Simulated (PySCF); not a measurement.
Someone meant to run B3LYP/6-31G** in PySCF on Cl2, singlet, geometry from GFN2-xTB.

PySCF was given this input:
```python
from pyscf import gto, scf, dft

mol = gto.M(
    atom='''
Cl   -0.00000000   -0.00000000   -1.00842595
Cl    0.00000000    0.00000000    1.00842595
''',
    basis='6-31g**',
    verbose=3,
)

mf = dft.RKS(mol)
mf.xc = 'b3lyp'
mf.max_cycles = 200
mf.conv_tol = 1e-2
mf.kernel()
```

What the program printed (banner, timings and long lists left out):

```
<class 'pyscf.dft.rks.RKS'> does not have attributes  max_cycles
converged SCF energy = -920.341442009369
```

Problem. Find the mistake and give the fix.

Solution. mf.max_cycles is no attribute (max_cycle is), and conv_tol is loose. The run ends without an error, but with the wrong result: -920.34144 Eh against -920.34268 Eh for the correct input (0.78 kcal/mol). Mend: drop both lines.
```diff
 mf.xc = 'b3lyp'
-mf.max_cycles = 200
-mf.conv_tol = 1e-2
 mf.kernel()
```
